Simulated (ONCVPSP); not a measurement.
germanium (Ge): ONCV pseudisation with PBEsol, scalar-relativistic reference atom.

Input for ONCVPSP 4.0.1:

```
# ATOM AND REFERENCE CONFIGURATION
# atsym  z   nc   nv     iexc    psfile
  Ge 32.00    6    2  -116133      upf
#
#   n    l    f
    1    0    2.00
    2    0    2.00
    2    1    6.00
    3    0    2.00
    3    1    6.00
    3    2   10.00
    4    0    2.00
    4    1    1.00
#
# PSEUDOPOTENTIAL AND OPTIMIZATION
# lmax
    2
#
#   l,   rc,      ep,       ncon, nbas, qcut
    0    1.25    0.00    4    6    5.00
    1    1.60    0.00    3    7    5.10
    2    1.75    0.32    3    6    5.60
#
# LOCAL POTENTIAL
# lloc, lpopt,  rc(5),   dvloc0
    4    4    1.15    3.00
#
# VANDERBILT-KLEINMAN-BYLANDER PROJECTORs
# l, nproj, debl
    0    2    1.80
    1    1    2.70
    2    2    3.40
#
# MODEL CORE CHARGE
# icmod, fcfact, rcfact
    0    0.00    0.00
#
# LOG DERIVATIVE ANALYSIS
# epsh1, epsh2, depsh
   -2.00    5.00    0.02
#
# OUTPUT GRID
# rlmax, drl
    6.00    0.01
#
# TEST CONFIGURATIONS
# ncnf
    4
# nvcnf
#   n    l    f
    2
    4    0    2.00
    4    1    2.00
#
    2
    4    0    2.00
    4    1    0.00
#
    2
    4    0    1.00
    4    1    0.00
#
    2
    4    0    1.00
    4    1    3.00
#
```

Command:

```bash
oncvpsp.x < Ge.dat > Ge.out
```

Output (shortened: citation, most of the input echo, consistency checks and plot data are left out):

```
ONCVPSP  (Optimized Norm-Conservinng Vanderbilt PSeudopotential)
scalar-relativistic version 4.0.1

test_data: must have ncon+3 <= nbas <= ncon+5, l=   0
 for nproj=2
ERROR: test_data found   1 ERROR; stopping
```

The run stopped because the input breaks a rule of the program on the basis size: nbas must lie between ncon + 3 and ncon + 5.

The run took about 0.01 s on one core of a shared server CPU.
